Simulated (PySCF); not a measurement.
AtCl: energy against distance

Set-up: PySCF, scalar-relativistic core potentials, basis sets At cc-pVTZ-PP with ECP60, Cl cc-pV(T+d)Z. Energies in eV from At + Cl in their ground configurations at the same level. State: ¹Σ⁺ (singlet), closed shell.

```csv
R (Å),PBE0
2.081,-0.970
2.178,-1.744
2.275,-2.152
2.347,-2.288
2.420,-2.320
2.493,-2.275
2.589,-2.132
2.710,-1.870
2.856,-1.495
3.049,-0.976
```

Question: Put a parabola through the three lowest points of the PBE0 curve and estimate Re, k and ωe (reduced mass 29.98 u; 1 eV/Å² = 0.16022 mdyn/Å; ωe = 1302.8·√(k/μ) cm⁻¹).

Answer: Through R = 2.347, 2.42, 2.493 Å the second-order coefficient is 7.22 eV/Å², so Re ≈ 2.414 Å, k ≈ 2.32 mdyn/Å and ωe ≈ 362 cm⁻¹. A polynomial fit of higher order to the unrounded PBE0 energies gives Re = 2.410 Å, k = 2.42 mdyn/Å, ωe = 370 cm⁻¹; anharmonicity and rounding make the difference.

The higher-order fit for each curve: PBE0: Re = 2.410 Å, ωe = 370 cm⁻¹, De = 2.32 eV.

These are scalar-relativistic numbers at best; spin–orbit coupling would shift them, the dissociation energy most.
